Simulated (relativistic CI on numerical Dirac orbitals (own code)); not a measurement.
# Mt89+: computed level list

Method of calculation: Dirac-Coulomb-Breit CI, KLI orbitals optimised for each configuration, model QED, unscaled Slater integrals (own radial code, finite nucleus).

Configuration list (outside the closed core [Ne]): 3s2.3p6.3d2, 3s2.3p5.3d3, 3s.3p6.3d3, 3s2.3p6.3d.4s, 3s2.3p6.3d.4p, 3s2.3p6.3d.4d, 3s2.3p5.3d2.4s, 3s2.3p6.3d.4f, 3s2.3p6.4s2, 3s2.3p5.3d2.4p, 3s2.3p6.4s.4p, 3s2.3p5.3d2.4d, 3s2.3p5.3d2.4f, 3s2.3p6.3d.5s, 3s.3p6.3d2.4s, 3s2.3p6.3d.5p, 3s2.3p6.4p.4d, 3s2.3p6.3d.5d, 3s2.3p6.3d.5f, 3s2.3p6.3d.5g, 3s.3p6.3d2.4p, 3p6.3d4, 3p5.3d5, 3p5.3d4.4s, 3s2.3p6.4s.4d, 3s2.3p5.4s2.4d, 3s2.3p6.4p2, 3s2.3p5.4s.4p2, 3p6.3d3.4s, 3p5.3d3.4s2, 3s2.3p6.4d2, 3s2.3p5.4s.4d2. Double excitations out of closed p, d and f shells are left out; levels of such configurations are missing from the list, as are those of other unlisted configurations, and high levels can miss mixing partners. These lack a partner that the ground configuration has and come out too high: 3s2.3p5.3d2.4p, 3s2.3p5.3d2.4d, 3s2.3p5.3d2.4f.

The lowest level is 3s2.3p6.3d2 3F_2, with 69 % of that term; Hund's rules for 3s2.3p6.3d2 give 3F with J = 2, in agreement.

```
No.  Configuration  Term  J   E (eV)    %  Next component (%)  Lifetime (s)
  1    3s2.3p6.3d2    3F  2     0.00   69               27 1D              
  2    3s2.3p6.3d2    3P  0    43.15   63               37 1S      1.67e-02
  3    3s2.3p6.3d2    3F  3   450.49  100                          1.22e-09
  4    3p5.3d3(2D)   3D°  2   463.91   28              16 3F°      2.79e-11
  5    3s2.3p6.3d2    3P  2   467.83   50               26 1D      2.69e-09
  6    3s2.3p6.3d2    1G  4   472.20   78               22 3F      2.30e-06
  7    3p5.3d3(2D)   3P°  1   477.05   25              23 3D°      1.50e-11
  8    3s2.3p6.3d2    3P  1   478.46  100                          1.90e-09
  9    3p5.3d3(2D)   3F°  3   479.14   26              19 3G°      5.55e-11
 10    3p5.3d3(2D)   3P°  0   480.48   53              39 5D°      1.07e-03
 11    3p5.3d3(4F)   5F°  3   897.57   37              23 3D°      3.23e-11
 12    3p5.3d3(4F)   5G°  4   905.88   33              24 3F°      7.16e-11
 13    3p5.3d3(2P)   3P°  2   909.68   22              21 5S°      4.50e-11
 14    3s2.3p6.3d2    3F  4   913.68   78               22 1G      9.55e-10
 15    3p5.3d3(2G)   3H°  6   914.13   41              27 3I°      2.87e-02
 16    3p5.3d3(2F)   3G°  5   916.93   35              33 3H°      3.38e-11
 17    3p5.3d3(4F)   5D°  2   917.19   38              22 3F°      1.08e-11
 18    3p5.3d3(4F)   5D°  1   918.26   39              34 3D°      1.30e-11
 19    3p5.3d3(2H)   3H°  4   920.91   26              25 3F°      3.09e-11
 20    3p5.3d3(4F)   3G°  3   921.01   42              18 3D°      3.39e-11
 21    3p5.3d3(4F)   5D°  0   922.09   42              39 3P°      2.95e-11
 22    3s2.3p6.3d2    1D  2   930.19   48               45 3P      9.37e-10
 23    3p5.3d3(4F)   3G°  4   930.91   37              25 3F°      8.61e-11
 24    3p5.3d3(4P)   3D°  2   935.75   34              24 5D°      2.57e-11
 25    3p5.3d3(2P)   3S°  1   938.09   31              25 3P°      9.06e-12
 26    3p5.3d3(2G)   3G°  3   939.28   27              25 3F°      1.67e-11
 27    3p5.3d3(2G)   1H°  5   942.30   33              30 3G°      7.47e-11
 28    3p5.3d3(2D)   3F°  4   968.19   49              17 5D°      6.65e-11
 29    3s2.3p6.3d2    1S  0   971.11   63               37 3P      8.23e-10
 30    3p5.3d3(2D)   3P°  2   975.61   26              23 3D°      8.06e-13
 31    3p5.3d3(2H)   3G°  3   986.73   51              30 1F°      1.30e-13
 32    3p5.3d3(4P)   3D°  1   987.72   48              17 1P°      1.25e-13
 33    3p5.3d3(4F)   3F°  2   991.18   46              24 1D°      1.38e-13
 34    3p5.3d3(2D)   3D°  3   994.36   43              18 1F°      1.15e-12
 35    3p5.3d3(2F)   3D°  1  1035.12   33              33 1P°      1.13e-13
 36    3p5.3d3(4F)   5F°  4  1349.57   35              23 5D°      7.86e-11
 37    3p5.3d3(4F)   5G°  5  1355.38   51              18 5F°      1.89e-11
 38    3p5.3d3(4F)   5G°  6  1359.94   46              22 3I°      1.20e-09
 39    3p5.3d3(2D)   3D°  2  1362.60   31              30 3F°      3.41e-11
 40    3p5.3d3(2H)   3I°  7  1368.61  100                          3.35e-09
 41    3p5.3d3(4F)   3G°  5  1374.25   37              30 3H°      3.24e-11
 42    3p5.3d3(2H)   3G°  3  1375.94   24              22 1F°      2.49e-12
 43    3p5.3d3(2D)   3F°  4  1376.03   29              27 5D°      7.36e-12
 44    3p5.3d3(2D)   3P°  1  1378.03   60              21 5D°      1.53e-11
 45    3p5.3d3(2P)   3D°  2  1379.05   32              16 5P°      1.83e-12
 46    3p5.3d3(2D)   3D°  3  1387.31   40              26 5D°      7.17e-12
 47    3p5.3d3(2H)   3H°  6  1390.74   70              23 1I°      3.26e-09
 48    3p5.3d3(4F)   3F°  4  1391.34   44              18 3G°      8.06e-13
 49    3p5.3d3(2F)   3G°  5  1394.31   66              18 1H°      1.16e-12
 50    3p5.3d3(2F)   3F°  3  1396.32   45              29 3D°      1.34e-12
 51    3p5.3d3(2F)   1G°  4  1396.54   36              26 3G°      9.22e-13
 52    3p5.3d3(4P)   3D°  1  1397.92   54              16 1P°      2.19e-11
 53    3p5.3d3(2D)   3P°  0  1408.80   74              26 5D°      2.20e-10
 54    3p5.3d3(2F)   3F°  2  1410.94   42              38 1D°      6.10e-12
 55    3p5.3d3(4F)   3G°  3  1416.47   24              19 3F°      3.86e-13
 56    3p5.3d3(2F)   3F°  4  1423.88   44              39 3G°      6.80e-13
 57    3p5.3d3(2H)   1H°  5  1431.38   45              39 3G°      3.33e-13
 58    3p5.3d3(4P)   3P°  2  1432.74   25              25 1D°      2.50e-13
 59    3p5.3d3(4P)   3D°  2  1445.24   54              11 3P°      1.30e-13
 60    3p5.3d3(2D)   3D°  1  1445.44   43              30 3P°      2.47e-12
 61    3p5.3d3(2D)   3F°  3  1447.77   37              29 1F°      3.93e-13
 62    3p5.3d3(2G)   3F°  3  1452.86   33              25 3G°      1.29e-13
 63    3p5.3d3(4P)   3S°  1  1457.86   23              21 3D°      1.12e-13
 64    3p5.3d3(2D)   3D°  2  1458.66   45              26 1D°      4.20e-13
 65    3p5.3d3(2H)   1G°  4  1460.50   51              20 3G°      1.01e-13
 66    3p5.3d3(2D)   3D°  2  1465.17   49              19 1D°      1.32e-13
 67    3p5.3d3(2D)   1F°  3  1472.25   46              21 3D°      1.15e-13
 68    3p5.3d3(2D)   3P°  0  1473.80   87               7 1S°      1.20e-13
 69    3p5.3d3(2F)   3D°  1  1474.07   42              35 3P°      1.12e-13
 70    3p5.3d3(2G)   3H°  6  1814.34   46              44 5G°      6.55e-10
```

Energies count from the lowest computed level; ° marks odd parity; lifetimes are radiative, by E1, M1, E2, M2, E3 decay to levels of this space only. Percentages are summed over parent terms; the parents shown are those of the largest component, closed shells are left out there.

The mean weight of the leading LS term, summed over parents, in these 70 levels is 46 %, and that of the leading jj configuration (from the same eigenvectors) 100 %, so jj coupling describes them better and the LS labels are nominal.

At this charge energies of transitions that change n are usually good to better than 1 %, and those within a shell (Δn = 0) to a few per cent.

LS names give the leading component of a level, which can be under half, so a name can repeat, a term be missing and a line seem to break the LS rules.

Timing: the run behind this needed 3.3 s of wall time on one thread of Arm Neoverse V2. The host was shared with other jobs, which can slow a run.
